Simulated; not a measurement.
Results of a calculation; reference values are marked as such.
Removal energies from the neptunium ion Np9+, [Hg] 6p4, by Delta-SCF beside the eigenvalue of the level emptied. Level of theory: scalar-relativistic Kohn-Sham, LDA (Slater exchange, Perdew-Wang correlation), spin-polarised, spherical densities, finite nucleus; Fermi nuclear charge, rms radius of each element as measured or else 0.836 A^(1/3) + 0.57 fm (a radial shooting solver on a logarithmic mesh with Libxc functionals). Open shells are filled with parallel spins first.

removed from	final configuration	Delta-SCF (eV)	-eigenvalue (eV)
6p	[Hg] 6p3	138.26	131.30
6s	[Xe] 4f14 5d10 6s1 6p4	172.39	164.39
5d	[Xe] 4f14 5d9 6s2 6p4	244.25	232.61
5p	[Kr] 4d10 4f14 5s2 5p5 5d10 6s2 6p4	360.29	347.57

Run times: 5 timed runs behind this took 0.26 to 0.28 s of wall time each (median 0.26 s), on one thread (processor not recorded).
